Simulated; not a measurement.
Born–Oppenheimer molecular dynamics of FH$_{13}$Si$_{5}$ (19 atoms, charge 0, multiplicity 1). It starts at the highest image of a converged band. Of that band: Neighbouring images differ by up to 2.5 eV, so the band resolves the path poorly. A vibrational analysis at the climbing image gives one clearly imaginary mode, 1136i cm⁻¹, and a faint second one (32i cm⁻¹) that may be numerical noise or a soft torsion: probably a first-order saddle point.

Method: RKS B3LYP-D4/6-31G*.

```
ensemble                      : NVE (velocity Verlet)
time step                     : 0.5 fs
steps asked                   : 200
starting velocities drawn for : 300 K
seed                          : 3009
```

First frame:

```xyz
19
Properties=species:S:1:pos:R:3
Si 0.162 -0.462 -0.006
Si 0.038 0.229 2.621
H -1.389 0.631 2.710
H 0.406 -0.449 3.901
H 0.894 1.433 2.481
Si 2.321 0.036 -0.765
H 3.099 -1.195 -1.059
H 2.212 0.858 -2.002
H 3.040 0.831 0.268
Si -1.105 1.543 -0.249
H -2.525 1.330 0.145
H -0.576 2.722 0.488
H -1.067 1.842 -1.710
Si -1.136 -1.974 -1.255
H -2.191 -2.535 -0.367
H -1.805 -1.276 -2.389
H -0.312 -3.092 -1.785
F 0.736 -2.141 0.977
H 0.453 -1.253 1.712
```

(1) How far do the bonds stretch over the last three quarters of this one trajectory? (Pairs bonded in most of those frames.)

## Answers

(1) 
```json
{"bond": "Si1–Si6", "mean (Å)": "2.402", "spread (Å)": "0.118", "shortest": "2.27", "longest": "2.57"}
{"bond": "Si1–Si10", "mean (Å)": "2.422", "spread (Å)": "0.091", "shortest": "2.28", "longest": "2.56"}
{"bond": "Si1–Si14", "mean (Å)": "2.344", "spread (Å)": "0.070", "shortest": "2.21", "longest": "2.43"}
{"bond": "Si1–F18", "mean (Å)": "1.697", "spread (Å)": "0.120", "shortest": "1.53", "longest": "1.89"}
{"bond": "Si2–H3", "mean (Å)": "1.485", "spread (Å)": "0.014", "shortest": "1.46", "longest": "1.52"}
{"bond": "Si2–H4", "mean (Å)": "1.499", "spread (Å)": "0.060", "shortest": "1.40", "longest": "1.59"}
{"bond": "Si2–H5", "mean (Å)": "1.488", "spread (Å)": "0.006", "shortest": "1.48", "longest": "1.50"}
{"bond": "Si2–H19", "mean (Å)": "1.490", "spread (Å)": "0.041", "shortest": "1.42", "longest": "1.56"}
{"bond": "Si6–H7", "mean (Å)": "1.493", "spread (Å)": "0.031", "shortest": "1.44", "longest": "1.54"}
{"bond": "Si6–H8", "mean (Å)": "1.490", "spread (Å)": "0.014", "shortest": "1.47", "longest": "1.51"}
{"bond": "Si6–H9", "mean (Å)": "1.491", "spread (Å)": "0.010", "shortest": "1.47", "longest": "1.51"}
{"bond": "Si10–H11", "mean (Å)": "1.492", "spread (Å)": "0.029", "shortest": "1.45", "longest": "1.54"}
{"bond": "Si10–H12", "mean (Å)": "1.487", "spread (Å)": "0.027", "shortest": "1.44", "longest": "1.53"}
{"bond": "Si10–H13", "mean (Å)": "1.496", "spread (Å)": "0.011", "shortest": "1.48", "longest": "1.52"}
{"bond": "Si14–H15", "mean (Å)": "1.491", "spread (Å)": "0.023", "shortest": "1.45", "longest": "1.53"}
{"bond": "Si14–H16", "mean (Å)": "1.494", "spread (Å)": "0.026", "shortest": "1.46", "longest": "1.54"}
{"bond": "Si14–H17", "mean (Å)": "1.488", "spread (Å)": "0.005", "shortest": "1.48", "longest": "1.50"}
```

Mean temperature of the second half: 1103 K. The conserved energy stayed within 0.11 meV per atom of its start (net change 0.077 meV per atom), so the integration is sound. The kinetic energy rose, since the run started high on the potential surface and went downhill. It ends in pieces (FH9Si4 + H4Si), so much of that is their flight and rotation, not heat. A run of 0.1 ps of so small a system gives no equilibrium averages. The orbitals stay closed-shell, which can raise the energy where a bond breaks towards radicals; this wasn't checked here.

Time of the run: 8.9 min on 4 threads of Intel(R) Xeon(R) 6975P-C (Granite Rapids) (shared host), peak memory 0.44 GiB.
